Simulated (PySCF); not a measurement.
Isomers of C5H11NO, mass 101.084 u with the commonest isotopes. Theory: PBE0/def2-SVPD in PySCF (dipole) on a GFN2-xTB geometry, gas phase. One conformer each, none proved a minimum here; rigid rotors.

Task: Order these by radius of gyration √(Σ m r²/M), largest first.
A. `[CH3:1][NH:2][C:3](=[O:4])[CH:5]([CH3:6])[CH3:7]` with C1–N2–C3–O4 2°, N2–C3–C5–C6 89°
B. `[CH3:1][CH:2]([CH3:3])[N:4]([CH3:5])[CH:6]=[O:7]` with C1–C2–N4–C5 58°, C2–N4–C6–O7 0°
C. `[CH3:1][O:2]/[CH:3]=[CH:4]\[N:5]([CH3:6])[CH3:7]` with C1–O2–C3–C4 -164°

Result: C (2.079 Å), A (1.923 Å), B (1.838 Å).

Task: Order these by out-of-plane moment Σ m c² = (Ia + Ib − Ic)/2, largest first.
A. `[CH3:1][NH:2][C:3](=[O:4])[CH:5]([CH3:6])[CH3:7]` with C1–N2–C3–O4 2°, N2–C3–C5–C6 89°
B. `[CH3:1][CH:2]([CH3:3])[N:4]([CH3:5])[CH:6]=[O:7]` with C1–C2–N4–C5 58°, C2–N4–C6–O7 0°
C. `[CH3:1][O:2]/[CH:3]=[CH:4]\[N:5]([CH3:6])[CH3:7]` with C1–O2–C3–C4 -164°

Result: B (55.27 u·Å²), A (31.82 u·Å²), C (6.33 u·Å²).

Task: Order these by dipole moment, smallest first.
A. `[CH3:1][CH:2]([CH3:3])[N:4]([CH3:5])[CH:6]=[O:7]` with C1–C2–N4–C5 58°, C2–N4–C6–O7 0°
B. `[CH3:1][O:2]/[CH:3]=[CH:4]\[N:5]([CH3:6])[CH3:7]` with C1–O2–C3–C4 -164°
C. `[CH3:1][NH:2][C:3](=[O:4])[CH:5]([CH3:6])[CH3:7]` with C1–N2–C3–O4 2°, N2–C3–C5–C6 89°

Result: B (0.33 D), C (3.69 D), A (4.06 D).

| SMILES | point group | Ia (u·Å²) | Ib (u·Å²) | Ic (u·Å²) | κ | μa (D) | μb (D) | μc (D) |
| --- | --- | --- | --- | --- | --- | --- | --- | --- |
| CO/C=C\N(C)C | C1 | 73.00 | 370.36 | 430.70 | -0.93 | 0.07 | 0.31 | 0.08 |
| CNC(=O)C(C)C | C1 | 106.92 | 298.67 | 341.95 | -0.87 | 0.52 | 3.08 | 1.97 |
| CC(C)N(C)C=O | near Cs | 149.75 | 247.05 | 286.27 | -0.65 | 2.90 | 2.83 | 0.24 |

Time and hardware: 3 timed runs behind this (TDDFT PBE0/def2-SVPD; inputs of 18 atoms) took 17 to 33 s of wall time each, on one thread of various AMD EPYC and Arm Neoverse processors. The hosts were shared, so the times are rough.
